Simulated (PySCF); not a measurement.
These are PBE-D3(BJ)/def2-TZVP // B3LYP-D3(BJ)/def2-SVP (PySCF) values and carry that method's errors. Isolated molecules, 0 K electronic values unless said otherwise. One relaxed conformer stands for a flexible species; it need not be the lowest. Excitations are Tamm–Dancoff values on a coarser integration grid. The basis has no diffuse functions, so Rydberg states are missing or too high.

Reference species (SMILES): `C[O][GaH][O]C` (C–O–Ga–O torsion 0°, O–Ga–O–C torsion -180°) (neutral, multiplicity 1).

```yaml
S1 excitation (TDA): 5.20 eV
HOMO: -6.11 eV
LUMO: -1.35 eV
S1 oscillator strength: 0.001
```

Changed species: `C[O][Ga]([O]C)[O]C` (0 of 3 OCH3 replaced by H; the reference has 1 of 3 OCH3 replaced by H).

Give the shifts of the S1 excitation (TDA), HOMO, LUMO and S1 oscillator strength.

the S1 excitation (TDA) decreases by 0.58 eV, to 4.62 eV; the HOMO decreases by 0.12 eV, to -6.23 eV; the LUMO falls by 0.38 eV, to -1.73 eV; the S1 oscillator strength stays essentially unchanged.
